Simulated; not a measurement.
All-electron atom: Md in [Rn] 5f13 7s2.

All-electron calculation, scalar-relativistic Kohn-Sham, AM05, spin-unpolarised, spherical densities, finite nucleus; Fermi nuclear charge, rms radius 5.89 fm (estimated from 0.836 A^(1/3) + 0.57 fm). Program: a radial shooting solver on a logarithmic mesh with Libxc functionals.

Energy parts (hartree):
| part | energy |
|---|---|
| total | -35592.3852 |
| kinetic | 43717.0827 |
| electron-nucleus | -91847.9989 |
| Hartree | 13083.6336 |
| exchange-correlation | -545.1026 |

Orbitals (lengths in bohr, moments of r in powers of bohr; <r^-3> diverges for s and p1/2):
| orbital | occ. | eigenvalue (hartree) | <r> | <r^-3> |
|---|---|---|---|---|
| 1s | 2 | -5369.486 | 0.01181 | - |
| 2s | 2 | -1041.917 | 0.04953 | - |
| 2p | 6 | -833.8744 | 0.04752 | 71390 |
| 3s | 2 | -270.5940 | 0.1282 | - |
| 3p | 6 | -214.0456 | 0.1346 | 17970 |
| 3d | 10 | -171.8411 | 0.1231 | 1816 |
| 4s | 2 | -72.42427 | 0.2749 | - |
| 4p | 6 | -54.02344 | 0.3005 | 4963 |
| 4d | 10 | -37.95012 | 0.3103 | 465.4 |
| 4f | 14 | -21.78680 | 0.2995 | 107.7 |
| 5s | 2 | -16.67068 | 0.5558 | - |
| 5p | 6 | -10.73249 | 0.6319 | 1299 |
| 5d | 10 | -5.19774 | 0.7293 | 102.4 |
| 5f | 13 | -0.20046 | 1.090 | 12.23 |
| 6s | 2 | -2.27307 | 1.229 | - |
| 6p | 6 | -0.93258 | 1.586 | 185.5 |
| 7s | 2 | -0.14842 | 3.801 | - |

The highest occupied level is 7s at -4.039 eV. The electron density at the nucleus is 1.491e+07 e/bohr^3 (large components only). The density falls to 0.001 e/bohr^3 at r = 4.98 bohr. Summed over all electrons, <r^2> = 86.07 bohr^2, which gives a Langevin (diamagnetic) susceptibility term of -68.2 x 10^-6 cm^3/mol. For comparison, the ionisation energy in NIST's Atomic Spectra Database is 6.6 eV (semi-empirical). In exact Kohn-Sham theory the highest level is minus the ionisation energy, but local and semilocal functionals leave it too shallow, through self-interaction and a potential that decays too fast; potentials with the right tail come closer.

Beside tabulated values, note that spin-unpolarised runs miss the spin-polarisation part of the exchange energy of open shells, and scalar-relativistic runs lack spin-orbit coupling.

The calculation behind this took 0.32 s of wall time on one thread (processor not recorded).
